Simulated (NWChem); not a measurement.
|  | SMILES | formula | geometry optimised at |
|---|---|---|---|
| A | [In]([F])([I])[F] | InIF2 | PBE0/def2-SVP |
| B | [SH][InH2] | InH3S | PBE0/def2-SVP |
| C | [C-](#[O+])->[Au][I] | CAuIO | PBE0/def2-SVP |
| D | [Be]([I])[Cl] | BeICl | PBE0/def2-SVP |

Rank by dipole moment, lowest first, as NWChem gives it at revPBE/def2-SVP; def2 core potentials past Kr.

D (0.42 D), B (1.47 D), A (2.01 D), C (3.21 D)
